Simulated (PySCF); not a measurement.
Compound: In(CNMe)H3, C2H6InN.
Geometry (PBE0-D3(BJ)/def2-SVP, Å), atoms numbered from 1 in this order:
```
atom  x, y, z in Å
In1    0.013   -0.003   -2.643
C2     0.029   -0.009   -0.228
N3     0.019   -0.011    0.934
C4     0.009   -0.011    2.342
H5    -1.027   -0.042    2.706
H6     0.497    0.900    2.716
H7     0.550   -0.892    2.716
H8     1.741    0.002   -2.861
H9    -0.858    1.492   -2.836
H10   -0.848   -1.503   -2.840
```

Computed with PBE0-D3(BJ)/def2-SVP geometry optimisation, gas phase, def2 core potentials past Kr (PySCF).

(1) Which atoms are bound to In1, and at what distances?

(2) List the angles at In1.

(3) Describe the arrangement about In1 in numbers.

(4) What are the other bond lengths?

(5) Give some angles away from the centre.

Results:

(1) 4 atoms: H9 1.741 Å, H8 1.741 Å, H10 1.741 Å, C2 2.415 Å. The nearest atom not counted as bound is N3, at 3.58 Å.

(2) 
```
     angle  degrees  distance of the outer atoms (Å)
 H8–In1–H9    118.7                             3.00
H9–In1–H10    118.7                             3.00
H8–In1–H10    118.6                             2.99
 C2–In1–H8     96.8                             3.14
 C2–In1–H9     96.7                             3.14
C2–In1–H10     96.6                             3.13
```

(3) Angles from 96.6° to 118.7°; τ4 = (360° − α − β)/141° = 0.87 with α and β the two widest (0 for a square, 1 for a tetrahedron).

(4) C2–N3 1.162 Å; N3–C4 1.408 Å; C4–H5, C4–H6, C4–H7 1.099 Å.

(5) In1–C2–N3 179.1°, C2–N3–C4 179.8°.

Charge 0, singlet. Stationary, but not proved a minimum.

On an Intel Xeon Platinum 8488C with one thread, shared host with 192 logical CPUs at a one-minute load of 7.0, this took 25 s and 0.40 GiB of memory at its peak. This is the geometry optimisation.
